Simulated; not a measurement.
The same molecule with X = Ti, Zr, Hf. PBE0-D4/def2-TZVP geometries, multiplicity 1.

Elements past krypton have def2 core potentials. Scalar relativity is left out up to krypton.

```json
{"X": "Zr", "molecule": "`C#[C][Zr]([F])([Cl])[Cl]`", "mean X–C bond length / Å": "2.158", "mean X–Cl bond length / Å": "2.327", "mean X–F bond length / Å": "1.880", "HOMO–LUMO gap (ωB97M-V/def2-TZVPP) / eV": "10.30", "HOMO energy (ωB97M-V/def2-TZVPP) / eV": "-10.96", "size of the dipole moment (B3LYP/def2-TZVPP) / D": "1.63"}
{"X": "Hf", "molecule": "`C#[C][Hf]([F])([Cl])[Cl]`", "mean X–C bond length / Å": "2.157", "mean X–Cl bond length / Å": "2.329", "mean X–F bond length / Å": "1.883", "HOMO–LUMO gap (ωB97M-V/def2-TZVPP) / eV": "10.70", "HOMO energy (ωB97M-V/def2-TZVPP) / eV": "-10.97", "size of the dipole moment (B3LYP/def2-TZVPP) / D": "1.60"}
```

(1) Give the row for X = Ti, `C#[C][Ti]([F])([Cl])[Cl]`. (Estimate.)

Answers

(1) Computed: 
```
 X                    molecule  mean X–C bond length / Å  mean X–Cl bond length / Å  mean X–F bond length / Å  HOMO–LUMO gap (ωB97M-V/def2-TZVPP) / eV  HOMO energy (ωB97M-V/def2-TZVPP) / eV  size of the dipole moment (B3LYP/def2-TZVPP) / D
Ti  `C#[C][Ti]([F])([Cl])[Cl]`                     1.995                      2.168                     1.733                                     9.44                                 -11.00                                              1.70
```

From Ti to Hf the mean X–C bond length isn't monotonic: highest at Zr, lowest at Ti; the mean X–Cl bond length rises at each step, by 0.161 Å in all; the mean X–F bond length rises at each step, by 0.150 Å in all; the HOMO–LUMO gap (ωB97M-V/def2-TZVPP) rises at each step, by 1.26 eV in all; the HOMO energy (ωB97M-V/def2-TZVPP) hardly changes. Dipoles are sizes alone, and their direction can turn along the series.

B3LYP here is the variant with VWN-RPA as its local correlation; programs differ in this.

Wall times of runs on species here (7 atoms): PBE0-D4/def2-TZVPP single point (3 runs), 4.4 to 6.5 s each; B97M-V/def2-TZVPP single point (3 runs), 12 to 22 s each; wB97M-V/def2-TZVPP single point (3 runs), 16 to 26 s each; PBE0-D4/def2-TZVP relaxation (3 runs), 32 to 73 s each; PBE0-D4/def2-TZVP vibrational analysis (3 runs), 2.3 to 3.9 min each. They ran on 4 threads of Arm Neoverse N1 or Arm Neoverse V1. The hosts were shared with other jobs. The program was a development build.
